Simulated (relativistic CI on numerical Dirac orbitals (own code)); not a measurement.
## What each ingredient does to the levels of Hs⁹¹⁺

Base calculation: Dirac-Coulomb-Breit CI, orbitals from a KLI potential per configuration, model QED, unscaled Slater integrals.

CI space (outside the closed core [Ne]): 3s2 3p5, 3s2 3p4 3d, 3s 3p6, 3s 3p5 3d, 3s 3p4 3d2, 3p6 3d, 3s2 3p4 4s, 3s2 3p3 3d 4p, 3s2 3p4 4p, 3s 3p4 3d 4s, 3p6 4s, 3s2 3p4 4d, 3s2 3p4 4f, 3s 3p5 4s, 3p6 4p, 3s 3p5 4p, 3p5 3d 4p, 3s 3p5 4d, 3s2 3p4 5s, 3s 3p5 4f, 3s2 3p3 4s 4p, 3s2 3p4 5p, 3s2 3p4 5d, 3s2 3p4 5f, 3s2 3p4 5g, 3s 3p4 4s2, 3s2 3p4 6s, 3s 3p5 5s, 3s2 3p3 3d2, 3s2 3p2 3d3, 3s 3p3 3d3, 3s2 3p2 3d2 4s, 3s2 3p2 3d2 4p, 3s2 3p2 3d2 4d, 3p5 3d2, 3p4 3d3, 3p4 3d2 4s, 3p4 3d2 4p, 3p4 3d2 4d, 3s2 3p3 3d 4s, 3s 3p3 3d2 4s, 3s2 3p2 3d 4s2, 3s2 3p2 3d 4s 4p, 3s2 3p2 3d 4s 4d, 3p5 3d 4s, 3p4 3d 4s2, 3p4 3d 4s 4p, 3p4 3d 4s 4d, 3s2 3p3 4s2, 3s 3p3 3d 4s2, 3s2 3p2 4s2 4p, 3s2 3p2 4s2 4d, 3s2 3p3 4p2, 3s2 3p2 3d 4p2, 3s 3p3 3d 4p2, 3s2 3p2 4s 4p2, 3s2 3p2 4p3, 3s2 3p2 4p2 4d. Double excitations out of closed p, d and f shells are left out; levels of such configurations are missing from the list, as are those of other unlisted configurations, and high levels can miss mixing partners. These lack a partner that the ground configuration has and come out too high: 3s2 3p4 4f, 3s 3p5 4p, 3s 3p5 4d, 3s2 3p4 5s, 3s 3p5 4f.

The lowest level and the first level of each name with at least 55 % of one term (blank where a level has no safe partner in the second run):

| Level | Base (eV) | Shift (eV) |
| --- | --- | --- |
| 3s2 3p5 2P°_3/2 | 0.00 | 0.00 |
| 3s2 3p4 3d 4F_9/2 | 841.89 | -0.91 |
| 3s2 3p4 3d 2P_1/2 | 859.52 | -0.92 |
| 3s2 3p4 3d 2D_5/2 | 891.17 | -0.92 |
| 3s2 3p5 2P°_1/2 | 2394.19 | -0.01 |

At this charge energies of transitions that change n are usually good to better than 1 %, and those within a shell (Δn = 0) to a few per cent.

Task: One thing was changed in a second run, which moved the levels as shown. Which?
A. configuration mixing switched off
B. Breit term removed
C. QED terms removed
D. one mean potential for all configurations

Result: D. One mean potential for all configurations. One potential for all configurations removes the relaxation of the orbitals, which moves whole configurations and changes the integrals a little.

LS names give the leading component of a level, which can be under half, so a name can repeat, a term be missing and a line seem to break the LS rules.

Run times: of two timed runs behind this, the shorter took 13 s of wall time and the longer 14 s, on one thread of Arm Neoverse V1. The hosts were shared with other jobs.
